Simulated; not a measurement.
Kinetic energies: the exact non-interacting value of the Kohn-Sham orbitals and orbital-free approximations, as 100 (|E| - |E exact|)/|E exact|, negative where the magnitude is too small. Species: Mg2+ [Ne]; Bk4+ [Rn] 5f7. All-electron calculation, non-relativistic Kohn-Sham, PBE, spin-polarised, spherical densities, point nucleus. Program: a radial shooting solver on a logarithmic mesh with Libxc functionals. Every spin shell is full or empty, so the densities are truly spherical. Functionals are evaluated on that one density, not self-consistently.

| functional | Mg2+ | Bk4+ |
|---|---|---|
| exact (hartree) | 198.777 | 29096.0 |
| Thomas-Fermi | -7.91 | -4.32 |
| TF + vW/9 | -0.50 | -0.64 |
| LC94 | +0.10 | +0.04 |
| revAPBEK | +0.66 | +0.18 |
| Perdew 92 | -0.49 | -0.63 |
| Thakkar | -0.01 | -0.82 |
| Pearson | -1.98 | -0.77 |
| LKT | +34.48 | +14.82 |
| PG1 | +28.25 | +11.53 |
| DePristo-Kress | 0.00 | -0.19 |
| Ernzerhof | +0.34 | -0.45 |

Timing: of two timed runs behind this, the shorter took 0.17 s of wall time and the longer 0.47 s, on one thread (processor not recorded).
